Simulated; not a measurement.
Reactions of BF2H, SMILES `FBF`.

Computed with an electronic-structure code on PBE0-D4/def2-TZVP structures; ΔE is electronic, products minus reactants. CBS: MP2 limit from def2 TZ/QZ plus the TZ coupled-cluster correction, frozen cores. This one scheme is used for every species. DFT in def2-TZVPP. B3LYP here is the variant with VWN-RPA as its local correlation; programs differ in this. Elements past krypton have def2 core potentials. For Br, Ge, In outer-core shells are correlated without core-valence functions, which leaves a few kJ/mol of doubt a bond. Scalar relativity is left out up to krypton. Each species was taken in one conformer, which may not be the lowest. Close contacts that the SMILES don't draw, and that count in the energies: F···Al 2.04 Å in `[OH][AlH][S]BF`.

```csv
reaction,CCSD(T)/CBS(def2) (kJ/mol)
`FBF` + `CN(C)C` → `CN(C)B(F)F` + CH₄,?
`FBF` + `C[SiH2][GeH2][SH]` → `F[BH][GeH2][SH]` + `C[SiH2]F`,59
`FBF` + `[OH][AlH][SH]` → `[OH][AlH][S]BF` + H–F,65
`FBF` + `O=C=[N][Ge]([F])([Cl])[Cl]` → `O=C=NBF` + `[F][Ge]([F])([Cl])[Cl]`,35
`FBF` + `[CH3][AlH][Br]` → `FB(F)Br` + `[CH3][AlH2]`,119
`FBF` + `O=C=NBCl` → `FB(F)Cl` + `BN=C=O`,24
`FBF` + HBr → `FBBr` + H–F,?
`FBF` + `CCCCO` → `OCCBF` + `CCF`,?
`FBF` + `Cl[SiH](Cl)Cl` → `FB[Si](Cl)(Cl)Cl` + H–F,185
`FBF` + `[OH][InH2]` → `FB[O][InH2]` + H–F,-17
```

**Question.** Fill in the missing values. (Estimate.)

**Answer.** Computed: `FBF` + `CN(C)C` → `CN(C)B(F)F` + CH₄: -184.5 kJ/mol; `FBF` + HBr → `FBBr` + H–F: +72.7 kJ/mol; `FBF` + `CCCCO` → `OCCBF` + `CCF`: +191.0 kJ/mol.

Largest T1 diagnostic: 0.017, for `BN=C=O`.

Wall-clock times of runs on species here (2 to 15 atoms): PBE0-D4/def2-TZVPP single point (28 runs), 0.15 to 7.5 s each; PBE0-D4/def2-TZVP vibrational analysis (25 runs), 1.2 s to 3.7 min each. They ran on 2 to 4 threads of various AMD EPYC, Arm Neoverse and Intel Xeon processors (where recorded). Some hosts were shared, and the program was a development build.
